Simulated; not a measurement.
A set of 12 reactions (isomerisation), with CCSD(T)/CBS values in kJ/mol:

```json
{"reaction": "`C=C=CCF` → `CC1(F)C=C1`", "ΔE": "44.4"}
{"reaction": "`CN([SiH3])[AsH2]` → `C[AsH]N[SiH3]`", "ΔE": "-64.7"}
{"reaction": "`C[SiH2]C1C=N1` → `C=C[SiH]1CN1`", "ΔE": "-59.6"}
{"reaction": "`C=C(C)C(F)Cl` → `CC/C=C(\\F)Cl`", "ΔE": "14.1"}
{"reaction": "`CCCC(C)O` → `CC(C)(C)CO`", "ΔE": "-1.4"}
{"reaction": "`BC(F)CN=C` → `C=CB(N)CF`", "ΔE": "-256.8"}
{"reaction": "`[CH3][AlH][SiH2]Cl` → `C[SiH]([AlH2])Cl`", "ΔE": "3.0"}
{"reaction": "`CC[SiH](O)[SiH3]` → `O[SiH2]CC[SiH3]`", "ΔE": "4.2"}
{"reaction": "`F/C=C/C(F)(F)F` → `FC(F)=CC(F)F`", "ΔE": "36.3"}
{"reaction": "`C=C(C)[CH]1[O][AlH]1` → `[AlH2][CH]1C=COC1`", "ΔE": "28.0"}
{"reaction": "`C[SiH2]C1C=N1` → `CC[SiH2]C#N`", "ΔE": "-206.7"}
{"reaction": "`B/C=C/CC` → `B/C(C)=C/C`", "ΔE": "0.0"}
```

Calculated with an electronic-structure code (gas phase, PBE0-D4/def2-TZVP geometries, no zero-point term in ΔE). CCSD(T)/CBS is the MP2 limit (def2-TZVPP, def2-QZVPP) plus CCSD(T) − MP2 in def2-TZVPP, frozen cores. Double bonds are as drawn, so ΔE can hold a change between cis and trans. DFT in def2-TZVPP. B3LYP here is the variant with VWN-RPA as its local correlation; programs differ in this. For As outer-core shells are correlated without core-valence functions, which leaves a few kJ/mol of doubt a bond. Scalar relativity is left out up to krypton. One conformer a species, not always the lowest.

Task: Give the mean, mean absolute and largest difference (level minus CCSD(T)/CBS, kJ/mol) for: PBE-D4, PBE0-D4, ωB97X-V, ωB97M-V, B2PLYP, PBE0, B3LYP, MP2/def2-TZVPP, SCS-MP2/def2-TZVPP, CCSD/def2-TZVPP, HF/def2-QZVPP, SCS-MP2/def2-QZVPP, MP2/CBS(def2), CCSD/CBS(def2). (An estimate is asked.)

Result: the program gave:
```
             level  mean  mean absolute  largest
            PBE-D4   1.8            6.9     27.8
           PBE0-D4  -0.3            6.3     21.9
           ωB97X-V   0.3            6.0    -14.7
           ωB97M-V  -1.0            2.6     -8.5
            B2PLYP   1.1            3.3      9.0
              PBE0   0.5            6.6     21.6
             B3LYP   3.1            5.6     17.7
    MP2/def2-TZVPP  -2.6            3.9    -10.9
SCS-MP2/def2-TZVPP  -0.5            4.0     12.0
   CCSD/def2-TZVPP   0.2            2.6     -8.9
     HF/def2-QZVPP   1.5            8.7    -30.6
SCS-MP2/def2-QZVPP  -0.7            3.4     -9.5
     MP2/CBS(def2)  -2.9            3.7    -14.4
    CCSD/CBS(def2)  -0.1            1.0     -4.8
```

The largest T1 diagnostic in the set is 0.015, for `C=C(C)[CH]1[O][AlH]1` (customary mark 0.02).

CCSD(T)/CBS is a level of theory with its own doubt, and the functionals carry their triple-zeta basis error, so these figures describe this set and don't rank the functionals.

Wall times of runs on species here (9 to 18 atoms): PBE-D4/def2-TZVPP single point (23 runs), 1.1 to 7.5 s each on 2 to 4 threads, plus one NVIDIA H100 GPU for 4 of the runs; wB97X-V/def2-TZVPP single point (23 runs), 2.5 to 22 s each on 2 to 4 threads, plus one NVIDIA H100 GPU for 4 of the runs; MP2/def2-QZVPP single point (23 runs), 2.9 to 59 s each on 2 to 4 threads, plus one NVIDIA H100 GPU for 5 of the runs; CCSD(T)/def2-TZVPP single point (23 runs), 4.6 s to 16 min each on 2 to 4 threads, plus one NVIDIA H100 GPU for 5 of the runs. They ran on various AMD EPYC, Arm Neoverse and Intel Xeon processors (where recorded). Some hosts and some GPUs were shared with other jobs. The program was a development build.
